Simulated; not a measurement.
Isolated molecules relaxed with PBE0-D4/def2-TZVP; ΔE leaves out vibrations. CCSD(T)/CBS adds triple-zeta CCSD(T) − MP2 to the extrapolated MP2 energy (def2 sets, frozen cores). Functionals use def2-TZVPP. For Ge outer-core shells are correlated without core-valence functions, which leaves a few kJ/mol of doubt a bond. Scalar relativity is left out up to krypton. Each species was taken in one conformer, which may not be the lowest.

Reaction (cleavage of the B–B bond): `BB1OC1F` + `O=[C](O)[GeH3]` → `BO[C](=O)[GeH3]` + `FC1BO1`

```json
{"species": "`BB1OC1F`", "LC-ωPBE energy (Eh)": "-264.56543"}
{"species": "`O=[C](O)[GeH3]`", "LC-ωPBE energy (Eh)": "-2267.65729"}
{"species": "`BO[C](=O)[GeH3]`", "LC-ωPBE energy (Eh)": "-2293.10307"}
{"species": "`FC1BO1`", "LC-ωPBE energy (Eh)": "-239.15775"}
```

**Question.** Work out ΔE.

**Answer.** ΔE = (-2293.10307) + (-239.15775) − (-264.56543) − (-2267.65729) = -0.03810 Eh = -100.0 kJ/mol. CCSD(T)/CBS gives -110.2 kJ/mol.

Largest T1 diagnostic among the species: 0.016.

From PBE to PBE0 (25 % exact exchange), in def2-TZVPP and without D4, ΔE moves by −6.0 kJ/mol. At CCSD(T), def2-SVP lies −12.5 kJ/mol from the extrapolated value and def2-TZVPP −0.9 kJ/mol. Leaving LDA and LC-ωPBE aside and taking each functional with its dispersion term where it has one, the values, not all of them listed here, spread over 22.6 kJ/mol, from BHLYP-D4 to PBE-D4. LDA lies −4.1 kJ/mol from PBE without D4.

Wall-clock times of runs on species here (6 to 10 atoms): PBE-D4/def2-TZVPP single point (4 runs), 1.6 to 2.7 s each; PBE0-D4/def2-TZVPP single point (4 runs), 1.6 to 3.3 s each; PBE0-D4/def2-TZVP relaxation (4 runs), 15 s to 2.2 min each; PBE0-D4/def2-TZVP vibrational analysis (4 runs), 50 s to 2.5 min each. They ran on 2 to 4 threads of Arm Neoverse V1. The hosts were shared, so the times are rough. The program was a development build.
